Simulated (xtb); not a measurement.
xtb input:

```bash
xtb mol.xyz --gfn 1 --sp --chrg -1 --uhf 0
```
mol.xyz:
```
5

B     -0.66503886     0.05057511    -0.01894431
N      0.70388039     0.07004987     0.02414072
H     -1.37605239    -0.96558513    -0.07461875
H     -1.30721419     1.10293443    -0.00402462
H      1.08129813    -0.88057398     0.00437982
```

What final total energy does it print?

-6.37199 Eh (GFN1-xTB).
